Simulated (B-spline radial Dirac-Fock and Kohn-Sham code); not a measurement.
## Scattering functions of Np⁵⁵⁺

System: the Np⁵⁵⁺ ion in the configuration [Kr] 4d2.

The run's input, task.json:

```json
{"items": [{
  "Z": 93,
  "q": 55,
  "cfg": [[1, 0, 2], [2, 0, 2], [2, 1, 6], [3, 0, 2], [3, 1, 6], [3, 2, 10], [4, 0, 2], [4, 1, 6], [4, 2, 2]],
  "A": 237,
  "rrms": 5.7436,
  "do": ["scatter"],
  "s": [0.0, 0.09, 0.11, 0.13, 0.16, 0.2, 0.25, 0.31, 0.39, 0.48, 0.59, 0.73, 0.91, 1.12, 1.39, 1.73, 2.14, 2.65, 3.28, 4.06, 5.03, 6.24, 7.72],
  "pz": [0, 0.1, 0.2, 0.3, 0.4, 0.5, 0.6, 0.8, 1.0, 1.2, 1.4, 1.6, 1.8, 2.0, 2.5, 3.0, 4.0, 5.0, 7.0, 10.0, 15.0, 20.0, 30.0, 40.0, 60.0, 100.0],
  "hv_scatter": [2000, 8047.8, 10000, 30000, 50000, 100000, 200000, 1000000]
}]}
```

Command: `python xray_run.py task.json out`

These are calculated numbers from a radial finite-basis atomic code; the model is Dirac-Fock orbitals of the configuration average with a finite nucleus. f₀ is the Fourier transform of the spherical electron density, S the Waller-Hartree incoherent function, and s = sin θ/λ.

| s (Å⁻¹) | f₀ | S |
| --- | --- | --- |
| 0 | 38.000 | 0.000 |
| 0.09 | 37.914 | 0.081 |
| 0.11 | 37.872 | 0.120 |
| 0.13 | 37.821 | 0.168 |
| 0.16 | 37.730 | 0.253 |
| 0.2 | 37.579 | 0.393 |
| 0.25 | 37.346 | 0.608 |
| 0.31 | 37.003 | 0.922 |
| 0.39 | 36.442 | 1.426 |
| 0.48 | 35.685 | 2.095 |
| 0.59 | 34.598 | 3.025 |
| 0.73 | 33.012 | 4.332 |
| 0.91 | 30.749 | 6.104 |
| 1.12 | 27.986 | 8.167 |
| 1.39 | 24.551 | 10.672 |
| 1.73 | 20.805 | 13.505 |
| 2.14 | 17.342 | 16.415 |
| 2.65 | 14.264 | 19.299 |
| 3.28 | 11.410 | 22.087 |
| 4.06 | 8.634 | 24.906 |
| 5.03 | 6.378 | 27.711 |
| 6.24 | 5.041 | 30.287 |
| 7.72 | 4.198 | 32.425 |

f₀ starts at the number of electrons, 38, and has fallen to half at s ≈ 1.94 Å⁻¹. The sum of ⟨r²⟩ over the electrons is 1.442 bohr².
